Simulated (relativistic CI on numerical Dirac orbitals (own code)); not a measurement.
**Sensitivity of the levels of Ra³³⁺ to α and to the nuclear radius**

These numbers are calculated, not measured: Dirac-Coulomb-Breit CI, KLI orbitals optimised for each configuration, derivatives by finite differences, unscaled Slater integrals, QED left out (own radial code, finite nucleus).

Configuration list (outside the closed core [Ar] 3d10 4p6 4d10): 4s2 4f9, 4s 4f10, 4f11, 4f10 5s. Levels of other configurations are missing.

With x = (α/α₀)² − 1 an excitation energy changes as ω = ω₀ + qx; K = 2q/ω₀ is the relative enhancement. Terms are leading LS components, so labels can repeat. The field-shift factor is F = δν/δ⟨r²⟩ for the transition from the lowest level.

Lowest level 4s2 4f9 6H°_15/2.

```
           Level  ω₀ (cm⁻¹)  q (cm⁻¹)       K  F (GHz/fm²)
 4s2 4f9 4F°_9/2    30468.5     -3124  -0.205        0.285
4s2 4f9 4G°_11/2    35534.4      6616   0.372         1.07
 4s2 4f9 4D°_3/2    55184.1     -4993  -0.181         0.58
4s2 4f9 6H°_13/2    56032.6     67070    2.39         5.67
4s2 4f9 6F°_11/2    74614.5     70220    1.88         6.22
4s2 4f9 6H°_15/2    76677.7     45190    1.18         4.55
 4s2 4f9 6F°_7/2    79358.5     41690    1.05         4.27
 4s2 4f9 2D°_5/2    80880.2     18320   0.453         2.67
 4s2 4f9 6H°_9/2    81550.6     71220    1.75         6.39
 4s2 4f9 4G°_7/2    83626.5     59680    1.43         5.61
 4s2 4f9 4D°_1/2    98151.0     66210    1.35         6.32
4s2 4f9 4K°_17/2    98798.8     51390    1.04         5.45
 4s2 4f9 6F°_5/2    99065.0     72180    1.46         6.76
```

At this charge energies of transitions that change n are usually good to better than 1 %, and those within a shell (Δn = 0) to a few per cent. Terms inside the open d or f shell come out 10 to 20 % too wide with unscaled integrals.
